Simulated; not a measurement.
Coupled-cluster run, C3H6BFSi, SMILES `C=C1[SiH2]CB1F`.

```yaml
crystal:
  periodic: [false, false, false]
  atoms:
    - {symbol: C, position_ang: [-1.119724, -1.836324, -0.207286]}
    - {symbol: C, position_ang: [-0.396727, -0.721175, -0.114693]}
    - {symbol: Si, position_ang: [1.050564, -0.002135, 0.844541]}
    - {symbol: C, position_ang: [0.519920, 1.589316, -0.036182]}
    - {symbol: B, position_ang: [-0.483877, 0.666048, -0.838529]}
    - {symbol: F, position_ang: [-1.166550, 0.969955, -1.933163]}
    - {symbol: H, position_ang: [-1.961172, -1.912561, -0.894402]}
    - {symbol: H, position_ang: [-0.920832, -2.721591, 0.393176]}
    - {symbol: H, position_ang: [2.380214, -0.531169, 0.435485]}
    - {symbol: H, position_ang: [0.964224, -0.006134, 2.331184]}
    - {symbol: H, position_ang: [1.229226, 2.197760, -0.597914]}
    - {symbol: H, position_ang: [-0.018165, 2.252907, 0.651884]}
basis:
  gaussian: {orbitals: def2-TZVPP}
correlation: {method: ccsd_t}
```

```sh
$ dft run in.yaml --threads 4 --pin off --events-out ev --progress --plain --max-ram 10444MiB
```

Output of the program, abridged:

```
Functional definition: HF
1675 factors; integrals over basis functions are off by at most 1.4e-3 eV
mean field evaluation 1: about -14425.1823 eV, gradient 4.1e1 eV
mean field evaluation 2: about -14425.4447 eV, gradient 4.1e1 eV
mean field evaluation 4: about -14429.8497 eV, gradient 4.3e0 eV
mean field evaluation 8: about -14429.9213 eV, gradient 2.9e-1 eV
mean field -14429.92170901 eV, -530.2898418540 hartree, gradient 4.1e-6 eV, S^2 0.000000; 0 other end points of the search recorded, 0 dependent functions left out; unrestricted orbitals would lower it
10 core orbitals not correlated: weight in the atoms' cores, before any rotation towards them, 1.000 or more for the frozen orbitals, at most 0.000 for the correlated occupied ones
reference -14429.92170901 eV, -530.2898418540 hartree; 16, 16 occupied and 255, 255 virtual orbitals, 1675 factors
second order -25.66121131 eV of doubles, -0.00000000 eV of singles
cycle   1  -26.08897753 eV  change   -4.3e-1 eV  update   1.1e-1
cycle   2  -26.72432444 eV  change   -6.4e-1 eV  update   3.5e-2
cycle   3  -26.86971364 eV  change   -1.5e-1 eV  update   1.9e-2
cycle   4  -26.85868553 eV  change    1.1e-2 eV  update   5.0e-3
cycle   5  -26.85591546 eV  change    2.8e-3 eV  update   2.5e-3
cycle   6  -26.85710886 eV  change   -1.2e-3 eV  update   7.5e-4
cycle   7  -26.85700254 eV  change    1.1e-4 eV  update   3.6e-4
cycle   8  -26.85688089 eV  change    1.2e-4 eV  update   1.3e-4
cycle   9  -26.85695078 eV  change   -7.0e-5 eV  update   5.5e-5
cycle  10  -26.85696155 eV  change   -1.1e-5 eV  update   2.3e-5
perturbative correction -1.13553031 eV, -0.0417299692 hartree
Total energy: -14457.91420087 eV, -531.3185469558 hartree
```

Hardware: 4 threads of an Arm Neoverse V1 on a shared host. Wall time 4.5 min, peak host memory 8.3 GiB.

MP2 recovers 91.7 % of the CCSD(T) correlation energy and the triples give 4.1 %; T1 = 0.0132.
